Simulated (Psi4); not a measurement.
F4Sb, charge +1, singlet, geometry from GFN2-xTB (all electrons, no relativity).

Psi4 was given this input:
```
memory 2 GB

molecule {
1 1
  Sb    0.00000000    0.00000000    0.00000000
  F     1.78716823   -0.30357238   -0.62788667
  F    -0.08155754    0.81022628    1.73702329
  F    -0.73508024    1.12801739   -1.36660234
  F    -0.97053045   -1.63467128    0.25746573
}

set basis 3-21g
set scf_type pk

energy('pbe0')
print_variables()
```

Problem. Predict the nuclear repulsion energy from PBE0/3-21G (Psi4 1.11).

Solution. 588.6570 Eh

Problem. What is the computed number of basis functions (PBE0/3-21G)?

Solution. 69

Problem. Give the total energy at the level PBE0/3-21G.

Solution. -6684.8206 Eh
